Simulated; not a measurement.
A set of 12 reactions (ligand exchange), with CCSD(T)/CBS values in kJ/mol:

```tsv
reaction	ΔE
`CN[SiH](O)O` + `O[SiH](S)Cl` → `O[SiH](O)S[SiH](O)Cl` + CH₃NH₂	-3.7
`[SiH3][N]([SiH3])[GeH3]` + `[NH2][In]([OH])[SH]` → `[NH2][In]([SH])[O][SiH3]` + `[SiH3][NH][GeH3]`	-47.0
`O[Si@H](F)C[Si@H](O)F` + CH₃SH → `CS[SiH](O)F` + `C[SiH](O)F`	-37.2
`SCO[SiH2]S` + CH₃SH → `CS[SiH2]S` + `OCS`	41.3
`O/C(Cl)=C/[SiH3]` + `BNCC` → `BN([SiH3])CC` + `C=C(O)Cl`	-21.3
`N[CH]([SiH3])[ZnH]` + `NCN` → `NCN[SiH3]` + `N[CH2][ZnH]`	-50.4
`C[SiH2][SiH](Cl)Cl` + `[SH][GaH2]` → `C[SiH2][S][GaH2]` + `Cl[SiH2]Cl`	-64.5
`O[SiH2]/C=C\[SiH2]O` + `N[SiH](O)O` → `O[SiH2]N[SiH](O)O` + `C=C[SiH2]O`	-73.5
`OB(O)O` + H₂S → `OB(O)S` + H₂O	68.8
`CN([SiH3])B[SiH3]` + `[OH][Sc]([Cl])[Cl]` → `[SiH3][O][Sc]([Cl])[Cl]` + `CNB[SiH3]`	-81.1
`C[SiH2][SiH](Cl)Cl` + `[AsH3]` → `C[SiH2][AsH2]` + `Cl[SiH2]Cl`	-28.5
`N#C[SiH](F)F` + `N[SiH2]F` → `F[SiH2]N[SiH](F)F` + `C#N`	-51.5
```

Program: an electronic-structure code. Geometries: PBE0-D4/def2-TZVP. ΔE: electronic, gas phase. CBS: MP2 limit from def2 TZ/QZ plus the TZ coupled-cluster correction, frozen cores. This one scheme is used for every species. Double bonds are as drawn, so ΔE can hold a change between cis and trans. DFT in def2-TZVPP. B3LYP here is the variant with VWN-RPA as its local correlation; programs differ in this. Elements past krypton have def2 core potentials. For As, Ga, Ge, In, Sc outer-core shells are correlated without core-valence functions, which leaves a few kJ/mol of doubt a bond. Scalar relativity is left out up to krypton. One conformer a species, not always the lowest.

Question: Give the mean, mean absolute and largest difference (level minus CCSD(T)/CBS, kJ/mol) for: r2SCAN-D4, PBE0-D4, B3LYP-D4, ωB97X-V, ωB97M-V, PBE, r2SCAN, B3LYP, MP2/def2-TZVPP, CCSD/def2-TZVPP, CCSD(T)/def2-TZVPP, HF/def2-QZVPP, SCS-MP2/def2-QZVPP, CCSD/CBS(def2). (An estimate is asked.)

Answer: The calculation gave: 
```csv
level,mean,mean absolute,largest
r2SCAN-D4,1.7,3.4,7.8
PBE0-D4,2.6,5.6,10.3
B3LYP-D4,2.5,2.9,7.5
ωB97X-V,1.7,2.4,5.6
ωB97M-V,1.4,1.6,5.1
PBE,4.1,8.3,16.1
r2SCAN,1.5,3.6,8.6
B3LYP,1.5,6.0,-10.9
MP2/def2-TZVPP,-1.0,2.2,-7.3
CCSD/def2-TZVPP,0.9,3.5,8.4
CCSD(T)/def2-TZVPP,1.4,1.9,4.6
HF/def2-QZVPP,-4.4,13.0,23.2
SCS-MP2/def2-QZVPP,-1.8,3.6,-7.2
CCSD/CBS(def2),-0.6,2.1,3.9
```

The largest T1 diagnostic in the set is 0.015, for `[NH2][In]([OH])[SH]` (customary mark 0.02).

CCSD(T)/CBS is a level of theory with its own doubt, and the functionals carry their triple-zeta basis error, so these figures describe this set and don't rank the functionals.

Wall-clock times of runs on species here (3 to 15 atoms): PBE0-D4/def2-TZVPP single point (45 runs), 0.2 to 51 s each on 2 to 4 threads, plus one NVIDIA H100 GPU for 4 of the runs; wB97X-V/def2-TZVPP single point (45 runs), 0.45 to 33 s each on 2 to 4 threads, plus one NVIDIA H100 GPU for 4 of the runs; MP2/def2-QZVPP single point (35 runs), 3.2 to 62 s each on 2 to 4 threads, plus one NVIDIA H100 GPU for 6 of the runs; PBE0-D4/def2-TZVP vibrational analysis (33 runs), 0.8 s to 7.2 min each on 2 to 4 threads, plus one NVIDIA H100 GPU for 2 of the runs. They ran on various AMD EPYC, Arm Neoverse and Intel Xeon processors (where recorded). Some hosts and some GPUs were shared, so the times are rough. The program was a development build.
